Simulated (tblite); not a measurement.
Species: C5H10O2SSi.
SMILES with atom numbers: `[OH:1][CH2:2]/[CH:3]=[CH:4]/[Si@H:5]1[O:6][CH2:7][CH2:8][S:9]1` (hydrogens: H10 on O1; H11, H12 on C2; H13 on C3; H14 on C4; H15 on Si5; H16, H17 on C7; H18, H19 on C8)

A start from a force field or distance geometry was refined with GFN2-xTB geometry optimisation, gas phase (tblite 0.8.0). Values at the start:

| coordinate | start |
| --- | --- |
| O1–C2 | 1.389 Å |
| O1–H10 | 0.993 Å |
| C2–C3 | 1.461 Å |
| C2–H11 | 1.131 Å |
| C2–H12 | 1.110 Å |
| C3=C4 | 1.358 Å |
| C3–H13 | 1.105 Å |
| C4–Si5 | 1.821 Å |
| Si5–O6 | 1.754 Å |
| Si5–S9 | 2.178 Å |
| O6–C7 | 1.371 Å |
| C7–C8 | 1.492 Å |
| C7–H16 | 1.138 Å |
| C7–H17 | 1.124 Å |
| C8–H18 | 1.130 Å |
| C8–H19 | 1.111 Å |
| C2–C3–C4 | 123.0° |
| C3–C4–Si5 | 117.4° |
| C4–Si5–O6 | 112.5° |
| C4–Si5–S9 | 112.8° |
| Si5–O6–C7 | 105.5° |
| Si5–S9–C8 | 92.5° |
| O6–Si5–S9 | 92.1° |
| C7–C8–S9 | 106.5° |
| C3–C4–Si5–O6 | -152° |
| C4–Si5–O6–C7 | 159° |
| C4–Si5–S9–C8 | -129° |
| Si5–O6–C7–C8 | -64° |

Task: How do these coordinates change at the GFN2-xTB level?

Result: 
```json
{"coordinate": "Si5–O6", "GFN2-xTB (Å or °)": "1.631", "change": "-0.123"}
{"coordinate": "C4–Si5", "GFN2-xTB (Å or °)": "1.865", "change": "+0.044"}
{"coordinate": "C8–H18", "GFN2-xTB (Å or °)": "1.087", "change": "-0.043"}
{"coordinate": "C7–H16", "GFN2-xTB (Å or °)": "1.096", "change": "-0.042"}
{"coordinate": "C2–C3", "GFN2-xTB (Å or °)": "1.501", "change": "+0.040"}
{"coordinate": "C3=C4", "GFN2-xTB (Å or °)": "1.326", "change": "-0.032"}
{"coordinate": "C7–H17", "GFN2-xTB (Å or °)": "1.094", "change": "-0.030"}
{"coordinate": "O1–H10", "GFN2-xTB (Å or °)": "0.964", "change": "-0.029"}
{"coordinate": "C7–C8", "GFN2-xTB (Å or °)": "1.521", "change": "+0.029"}
{"coordinate": "C2–H11", "GFN2-xTB (Å or °)": "1.103", "change": "-0.028"}
{"coordinate": "O6–C7", "GFN2-xTB (Å or °)": "1.398", "change": "+0.027"}
{"coordinate": "C3–H13", "GFN2-xTB (Å or °)": "1.081", "change": "-0.024"}
{"coordinate": "C8–H19", "GFN2-xTB (Å or °)": "1.090", "change": "-0.021"}
{"coordinate": "Si5–S9", "GFN2-xTB (Å or °)": "2.159", "change": "-0.019"}
{"coordinate": "C2–H12", "GFN2-xTB (Å or °)": "1.095", "change": "-0.015"}
{"coordinate": "O1–C2", "GFN2-xTB (Å or °)": "1.402", "change": "+0.013"}
{"coordinate": "Si5–O6–C7", "GFN2-xTB (Å or °)": "117.0", "change": "+11.5"}
{"coordinate": "C3–C4–Si5", "GFN2-xTB (Å or °)": "123.2", "change": "+5.8"}
{"coordinate": "O6–Si5–S9", "GFN2-xTB (Å or °)": "96.9", "change": "+4.8"}
{"coordinate": "C4–Si5–O6", "GFN2-xTB (Å or °)": "107.7", "change": "-4.8"}
{"coordinate": "C4–Si5–S9", "GFN2-xTB (Å or °)": "116.3", "change": "+3.5"}
{"coordinate": "C7–C8–S9", "GFN2-xTB (Å or °)": "108.7", "change": "+2.2"}
{"coordinate": "C2–C3–C4", "GFN2-xTB (Å or °)": "125.0", "change": "+2.0"}
{"coordinate": "Si5–S9–C8", "GFN2-xTB (Å or °)": "90.7", "change": "-1.8"}
{"coordinate": "C3–C4–Si5–O6", "GFN2-xTB (Å or °)": "144", "change": "-64"}
{"coordinate": "Si5–O6–C7–C8", "GFN2-xTB (Å or °)": "-40", "change": "+24"}
{"coordinate": "C4–Si5–S9–C8", "GFN2-xTB (Å or °)": "-106", "change": "+23"}
{"coordinate": "C4–Si5–O6–C7", "GFN2-xTB (Å or °)": "138", "change": "-21"}
```

The energy falls by 17.4 kcal/mol over 175 L-BFGS steps, the largest force on an atom goes from 2.69 to 0.009 eV/Å, and the atoms move by 0.720 Å rms after alignment. The bond that changes most is Si5–O6 (oxygen-bound silicon to silyl ether oxygen), which shortens by 0.123 Å. Bonds longer at the end by more than 0.005 Å: 5 of 19; shorter: 11. Among the dihedrals that turn most is H14–C4–Si5–O6, from 28° to -38°. Rotational constants go from 2790, 558.5, 501.6 to 2588, 525.6, 497.3 MHz.

Its GFN2-xTB frequencies are all real (lowest 30 cm⁻¹). One conformer, not necessarily the lowest. 3 starts were optimised and ended at 0.00, 0.28 and 0.79 kcal/mol (GFN2-xTB); the lowest of these is shown.

These are computed values.

Wall-clock times with 19 atoms in the input: GFN2-xTB harmonic vibrations run, 1.5 s; GFN2-xTB geometry optimisation, 2.8 s. They ran on one thread of Arm Neoverse N1. Each time covers all that its run computed. The hosts were shared with other jobs, which can slow a run.
